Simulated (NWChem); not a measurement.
System: CHCl2NOSi; SMILES Cl[Si]1(Cl)N=CO1

Here is an NWChem input.

```
start job
memory heap 200 mb stack 900 mb global 1100 mb
geometry units angstroms noautosym nocenter noautoz
  Cl    -0.018793     1.122901     1.675480
  Si    -0.076687    -0.044925     0.000000
  Cl    -0.018793     1.122901    -1.675480
  N     -1.126895    -1.483697     0.000000
  C      0.013309    -2.107233     0.000000
  O      1.148490    -1.314446     0.000000
  H      0.183171    -3.203478     0.000000
end
basis spherical
  * library def2-svp
end
dft
  xc b3lyp
  iterations 150
  mulliken
end
task dft energy
esp
  recalculate
  probe 0.07
  range 0.3
  factor 1.0
  spacing 0.02
end
task esp
```

Parts of the log:

```
             Northwest Computational Chemistry Package (NWChem) 7.3.0
             --------------------------------------------------------

                             Geometry "geometry" -> ""
                             -------------------------

 Output coordinates in angstroms (scale by  1.889725989 to convert to a.u.)

  No.       Tag          Charge          X              Y              Z
 ---- ---------------- ---------- -------------- -------------- --------------
    1 Cl                  17.0000    -0.01879300     1.12290100     1.67548000
    2 Si                  14.0000    -0.07668700    -0.04492500     0.00000000
    3 Cl                  17.0000    -0.01879300     1.12290100    -1.67548000
    4 N                    7.0000    -1.12689500    -1.48369700     0.00000000
    5 C                    6.0000     0.01330900    -2.10723300     0.00000000
    6 O                    8.0000     1.14849000    -1.31444600     0.00000000
    7 H                    1.0000     0.18317100    -3.20347800     0.00000000

 Effective nuclear repulsion energy (a.u.)     427.5857250551

                                 NWChem DFT Module
                                 -----------------

 Summary of "ao basis" -> "ao basis" (spherical)
 ------------------------------------------------------------------------------
       Tag                 Description            Shells   Functions and Types
 ---------------- ------------------------------  ------  ---------------------
 Cl                         def2-svp                 8       18   4s3p1d
 Si                         def2-svp                 8       18   4s3p1d
 N                          def2-svp                 6       14   3s2p1d
 C                          def2-svp                 6       14   3s2p1d
 O                          def2-svp                 6       14   3s2p1d
 H                          def2-svp                 3        5   2s1p

            General Information
            -------------------
          SCF calculation type: DFT
          Wavefunction type:  closed shell.
          No. of atoms     :     7
          No. of electrons :    70
           Alpha electrons :    35
            Beta electrons :    35
          Charge           :     0
          Spin multiplicity:     1
          Use of symmetry is: off; symmetry adaption is: off
          Maximum number of iterations: 150
          AO basis - number of functions:   101
                     number of shells:    45
          Convergence on energy requested:  1.00D-06
          Convergence on density requested:  1.00D-05
          Convergence on gradient requested:  5.00D-04

              XC Information
              --------------
                         B3LYP Method XC Potential
                     Hartree-Fock (Exact) Exchange  0.200
                        Slater Exchange Functional  0.800 local
                    Becke 1988 Exchange Functional  0.720 non-local
              Lee-Yang-Parr Correlation Functional  0.810
                  VWN I RPA Correlation Functional  0.190 local

             Grid Information
             ----------------
          Grid used for XC integration:  medium
          Radial quadrature: Mura-Knowles
          Angular quadrature: Lebedev.
          Tag              B.-S. Rad. Rad. Pts. Rad. Cut. Ang. Pts.
          ---              ---------- --------- --------- ---------
          Cl                  1.00       88          12.0       590
          Si                  1.10       88          10.0       590
          N                   0.65       49           9.0       434
          C                   0.70       49          10.0       434
          O                   0.60       49           8.0       434
          H                   0.35       45          11.0       434
          Grid pruning is: on
          Number of quadrature shells:   456
          Spatial weights used:  Erf1

      Superposition of Atomic Density Guess
      -------------------------------------

 Sum of atomic energies:       -1374.44500774

      Non-variational initial energy
      ------------------------------

 Total energy =   -1376.691142
 1-e energy   =   -2750.772716
 2-e energy   =     946.495849
 HOMO         =      -0.366282
 LUMO         =       0.013219

     ---------------------------------------------
      Total Density - Mulliken Population Analysis
     ---------------------------------------------

    Atom       Charge   Shell Charges
 -----------   ------   -------------------------------------------------------
    1 Cl  17    17.35   2.00  1.99  1.22  0.72  5.94  2.14  3.33  0.01
    2 Si  14    12.52   2.00  1.99  0.85  0.09  5.93  0.79  0.52  0.34
    3 Cl  17    17.35   2.00  1.99  1.22  0.72  5.94  2.14  3.33  0.01
    4 N    7     7.85   1.99  1.11  0.64  2.47  1.62  0.02
    5 C    6     5.27   1.99  0.93  0.23  1.52  0.52  0.09
    6 O    8     8.76   1.99  1.12  0.72  2.98  1.93  0.01
    7 H    1     0.91   0.67  0.23  0.02

   convergence    iter        energy       DeltaE   RMS-Dens  Diis-err
 ---------------- ----- ----------------- --------- --------- ---------
 d= 0,ls=0.0,diis     1  -1378.0643050091 -1.81D+03  1.88D-02  1.26D+00
 d= 0,ls=0.0,diis     2  -1377.9325637997  1.32D-01  1.13D-02  2.48D+00
 d= 0,ls=0.0,diis     3  -1378.2049120096 -2.72D-01  3.14D-03  8.75D-02
 d= 0,ls=0.0,diis     4  -1378.2064647964 -1.55D-03  1.69D-03  7.73D-02
 d= 0,ls=0.0,diis     5  -1378.2146961512 -8.23D-03  3.48D-04  2.07D-03
  Resetting Diis
 d= 0,ls=0.0,diis     6  -1378.2148921385 -1.96D-04  1.12D-04  1.41D-04
 d= 0,ls=0.0,diis     7  -1378.2149098603 -1.77D-05  4.31D-05  5.65D-06
 d= 0,ls=0.0,diis     8  -1378.2149095251  3.35D-07  2.41D-05  8.24D-06
 d= 0,ls=0.0,diis     9  -1378.2149105416 -1.02D-06  3.23D-06  2.53D-07
 d= 0,ls=0.0,diis    10  -1378.2149105684 -2.68D-08  1.04D-06  1.13D-08

         Total DFT energy =    -1378.214910568402
      One electron energy =    -2751.932193068570
           Coulomb energy =     1044.945993228989
    Exchange-Corr. energy =      -98.814435783961
 Nuclear repulsion energy =      427.585725055140

 Numeric. integr. density =       70.000000554225

                       DFT Final Molecular Orbital Analysis
                       ------------------------------------

 Vector   33  Occ=2.000000D+00  E=-3.447836D-01
              MO Center= -3.0D-03,  1.0D+00,  7.5D-08, r^2= 4.0D+00
   Bfn.  Coefficient  Atom+Function         Bfn.  Coefficient  Atom+Function
  ----- ------------  ---------------      ----- ------------  ---------------
    13     -0.321857  1 Cl pz                49     -0.321857  3 Cl pz
    12      0.320155  1 Cl py                48     -0.320155  3 Cl py
     9      0.249474  1 Cl py                45     -0.249474  3 Cl py
    10     -0.243092  1 Cl pz                46     -0.243092  3 Cl pz
     6      0.143335  1 Cl py                42     -0.143335  3 Cl py

 Vector   34  Occ=2.000000D+00  E=-3.010508D-01
              MO Center= -3.9D-02, -1.3D+00, -2.4D-08, r^2= 2.4D+00
   Bfn.  Coefficient  Atom+Function         Bfn.  Coefficient  Atom+Function
  ----- ------------  ---------------      ----- ------------  ---------------
    88      0.431825  6 O  pz                60      0.403788  4 N  pz
    91      0.345977  6 O  pz                63     -0.311460  4 N  pz
    74     -0.192656  5 C  pz                11     -0.110801  1 Cl px
    47      0.110801  3 Cl px                77     -0.109035  5 C  pz
     8     -0.086217  1 Cl px                44      0.086217  3 Cl px

 Vector   35  Occ=2.000000D+00  E=-2.984245D-01
              MO Center= -6.9D-01, -1.4D+00,  2.8D-08, r^2= 2.3D+00
   Bfn.  Coefficient  Atom+Function         Bfn.  Coefficient  Atom+Function
  ----- ------------  ---------------      ----- ------------  ---------------
    58      0.406839  4 N  px                86     -0.313910  6 O  px
    61     -0.280926  4 N  px                59      0.261405  4 N  py
    89     -0.242817  6 O  px                57      0.190658  4 N  s
    56      0.182936  4 N  s                 21     -0.170358  2 Si s
    62     -0.152650  4 N  py                26      0.136729  2 Si px

 Vector   36  Occ=0.000000D+00  E=-3.999447D-02
              MO Center= -2.2D-01, -1.6D+00, -1.3D-08, r^2= 2.4D+00
   Bfn.  Coefficient  Atom+Function         Bfn.  Coefficient  Atom+Function
  ----- ------------  ---------------      ----- ------------  ---------------
    77      0.588251  5 C  pz                74      0.530961  5 C  pz
    31     -0.482525  2 Si pz                63     -0.354843  4 N  pz
    60      0.317564  4 N  pz                 4      0.191968  1 Cl s
    40     -0.191968  3 Cl s                 88     -0.174461  6 O  pz
    12     -0.165699  1 Cl py                48      0.165699  3 Cl py

 Vector   37  Occ=0.000000D+00  E=-1.792213D-02
              MO Center= -2.8D-01,  3.9D-01, -2.6D-09, r^2= 3.7D+00
   Bfn.  Coefficient  Atom+Function         Bfn.  Coefficient  Atom+Function
  ----- ------------  ---------------      ----- ------------  ---------------
    21      0.731741  2 Si s                 22      0.668405  2 Si s
    13      0.451324  1 Cl pz                49     -0.451324  3 Cl pz
    30      0.397542  2 Si py                20      0.350137  2 Si s
     4     -0.317087  1 Cl s                 40     -0.317087  3 Cl s
    98     -0.281832  7 H  s                 71      0.266939  5 C  s

 Vector   38  Occ=0.000000D+00  E= 5.400575D-03
              MO Center=  1.9D-01,  2.1D-01, -5.9D-09, r^2= 3.3D+00
   Bfn.  Coefficient  Atom+Function         Bfn.  Coefficient  Atom+Function
  ----- ------------  ---------------      ----- ------------  ---------------
    29      0.889109  2 Si px                57      0.488627  4 N  s
    85     -0.480661  6 O  s                 26      0.392603  2 Si px
    11     -0.275578  1 Cl px                47     -0.275578  3 Cl px
    75      0.234845  5 C  px                21      0.204809  2 Si s
    23     -0.183936  2 Si px                22      0.181500  2 Si s

     ---------------------------------------------
      Total Density - Mulliken Population Analysis
     ---------------------------------------------

    Atom       Charge   Shell Charges
 -----------   ------   -------------------------------------------------------
    1 Cl  17    17.17   2.00  1.98  1.28  0.67  5.93  2.17  3.11  0.02
    2 Si  14    13.25   2.00  1.98  1.06  0.01  5.92  1.16  0.60  0.51
    3 Cl  17    17.17   2.00  1.98  1.28  0.67  5.93  2.17  3.11  0.02
    4 N    7     7.33   1.99  1.06  0.65  2.31  1.29  0.03
    5 C    6     5.72   1.99  0.95  0.17  1.98  0.54  0.10
    6 O    8     8.41   1.99  1.10  0.74  2.84  1.72  0.01
    7 H    1     0.95   0.74  0.19  0.02

     -------------------------------------------
      Total Density - Lowdin Population Analysis
     -------------------------------------------

    Atom       Charge   Shell Charges
 -----------   ------   -------------------------------------------------------
    1 Cl  17    16.99   2.00  1.96  1.06  0.78  5.82  2.26  3.09  0.02
    2 Si  14    13.62   2.00  1.93  0.68  0.30  5.81  1.16  0.97  0.77
    3 Cl  17    16.99   2.00  1.96  1.06  0.78  5.82  2.26  3.09  0.02
    4 N    7     7.29   1.97  0.85  0.55  2.17  1.70  0.05
    5 C    6     5.88   1.96  0.61  0.30  1.76  1.03  0.21
    6 O    8     8.26   1.97  0.95  0.64  2.70  1.97  0.02
    7 H    1     0.97   0.63  0.27  0.07

     Multipole analysis of the density
     ---------------------------------

     L   x y z        total         alpha         beta         nuclear
     -   - - -        -----         -----         ----         -------
     0   0 0 0     -0.000000    -35.000000    -35.000000     70.000000

     1   1 0 0      0.245026      0.264148      0.264148     -0.283270
     1   0 1 0     -0.040119     -0.777236     -0.777236      1.514353
     1   0 0 1      0.000000      0.000000      0.000000      0.000000

     2   2 0 0    -43.495950    -56.691617    -56.691617     69.887284
     2   1 1 0     -1.507719      2.455712      2.455712     -6.419144
     2   1 0 1     -0.000000     -0.000000     -0.000000      0.000000
     2   0 2 0    -36.624126   -212.998602   -212.998602    389.373077
     2   0 1 1      0.000000      0.000000      0.000000      0.000000
     2   0 0 2    -39.498704   -190.171129   -190.171129    340.843554

                     NWChem Electrostatic Potential Fit Module
                     -----------------------------------------

 Atom parameters

 Number of atoms is                                    7
 Number of basis functions is                        101

 Grid parameters

 Maximum number of grid points is                  33645
 Number of grid points is                          33644
 Grid range                                     0.300000 nm
 Grid spacing                                   0.020000 nm
 Probe radius                                   0.070000 nm
 Atom radius factor                             1.000000

 Atomic radii

    1    0.100000
    6    0.147000
    7    0.140000
    8    0.136000
   14    0.187000
   17    0.169000
 FASTESP  F
  using M.O. file = ./job.movecs

    Atom              Coordinates                           Charge

                                                  ESP

    1 Cl   -0.001879    0.112290    0.167548   -0.155794
    2 Si   -0.007669   -0.004493    0.000000    0.880856
    3 Cl   -0.001879    0.112290   -0.167548   -0.155816
    4 N    -0.112690   -0.148370    0.000000   -0.659543
    5 C     0.001331   -0.210723    0.000000    0.542557
    6 O     0.114849   -0.131445    0.000000   -0.506962
    7 H     0.018317   -0.320348    0.000000    0.054700
                                            ------------
                                               -0.000000

 Dipole moment                                  0.250414

 Quadrupole moment Qxx                         -7.955902
                   Qyy                          9.405030
                   Qzz                         -1.449128

 RMS deviation kJ/mol                           0.076352

 RRMS %                                        34.495946
```

Level: B3LYP/def2-SVP. The geometry was optimised at PBE-D3(BJ)/def2-SVP.
